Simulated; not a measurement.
The gradient vanishes at this geometry of Cl2Zn, reached from a start meant as ZnCl2, here in pieces ClZn + Cl.

```xyz
3

Zn     1.7915     0.4453    -1.7177
Cl     0.2534     0.0630    -0.2430
Cl    -2.0449    -0.5083     1.9606
```
Charge 0, spin multiplicity 3.

### Question
A frequency calculation with PBE0/def2-TZVP, unrestricted follows. What does it show?

### Answer
Saddle of order 2, 43i, 43i cm⁻¹. Modes (cm⁻¹): 43i, 43i, 42, 366. The lowest imaginary mode moves mainly Cl2. Stepping along it and relaxing lowers the energy by 74.0 kJ/mol: it rearranges (formed Zn1–Cl3), and the point group is then C2v (minimum). At the final point <S²> = 2.01. The multiplicity was held at 3; other spin states were not compared, and one may lie lower. At the first point: Which piece holds the spin is not read from the run.
